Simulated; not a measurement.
Two structures of CH₅ClInN, closed shell, reached by relaxing down either side of one saddle point (PBE0-D4/def2-TZVP). Energies are electronic, without zero-point energy. Computed with an electronic-structure code (basis: def2-TZVPP and def2-QZVPP); correlated methods freeze the cores. Filled d shells of the heavier atoms are correlated. Core potentials replace the inner electrons of the atoms past krypton. The def2 sets are not built for correlating such inner shells, so the correlated values are less sure here. Extrapolation: Hartree–Fock as exp(−7.88 √X), correlation as X^−2.97. First:

In1  (-0.091, 0.269, 0.430)
N2  (1.839, 0.458, 0.931)
C3  (-1.094, -0.559, -1.252)
H4  (-0.383, -0.939, -1.984)
Cl5  (-1.393, 1.398, 2.030)
H6  (2.049, 0.721, 1.882)
H7  (2.526, -0.194, 0.586)
H8  (-1.713, 0.215, -1.707)
H9  (-1.740, -1.370, -0.915)
(Å)

Second:

```
atom    x (Å)    y (Å)    z (Å)
 In1  -0.9626   0.1984   0.4748
  N2   1.4244  -0.0459   0.4939
  C3  -1.4883  -0.2352  -1.4280
  H4   1.7884   0.0890  -0.4429
 Cl5  -0.7392   1.7177   2.2556
  H6   1.7822   0.6903   1.0937
  H7   1.7688  -0.9330   0.8420
  H8  -2.5711  -0.3130  -1.5535
  H9  -1.0027  -1.1681  -1.7358
```

(1) Which bonds change from the first to the second?

(2) Give the saddle point's structure and its height above each. (Judge from chemistry; the value comes from the calculation.)

The T1 diagnostic stays at or below 0.016. The restricted Hartree–Fock reference is unstable towards an unrestricted one at one or more of these structures. A large double-excitation amplitude points to some diradical character; no triplet was computed.

## Answers

(1) CH₅ClInN ([CH3][In]([NH2])[Cl]) → CH₂ClIn ([CH2][In][Cl]) + NH₃ (still joined by a long In–N bond); bonds formed: N2–H4; bonds broken: C3–H4; bonds weakened to dative contacts: In1–N2.

(2) Computed: 60.35 kcal/mol above the first and 20.87 kcal/mol above the second (CCSD(T) at an estimated basis limit (MP2 extrapolated from triple and quadruple zeta, plus CCSD(T) − MP2 in triple zeta)).
```tsv
atom	x (Å)	y (Å)	z (Å)
In1	-0.9236	0.3352	0.7746
N2	1.2848	0.0948	0.3277
C3	-0.8066	-0.4519	-1.1884
H4	0.6148	-0.2871	-0.6760
Cl5	-1.2589	1.1951	2.9040
H6	1.8845	0.9001	0.1832
H7	1.8420	-0.6165	0.7888
H8	-1.2957	0.2385	-1.8858
H9	-1.3415	-1.4081	-1.2282
```

Labels in which every atom is bracketed show which atoms are joined, not bond orders.

For scale, one of the runs: CCSD(T)/def2-TZVPP, 224 basis functions, launched by `dft run in.yaml --threads 4 --pin off --events-out ev --progress --plain --max-ram 9574MiB`. Hardware: 4 CPU threads of an Arm Neoverse V2, shared host. Wall time 2.1 min; peak host memory 3.9 GiB.
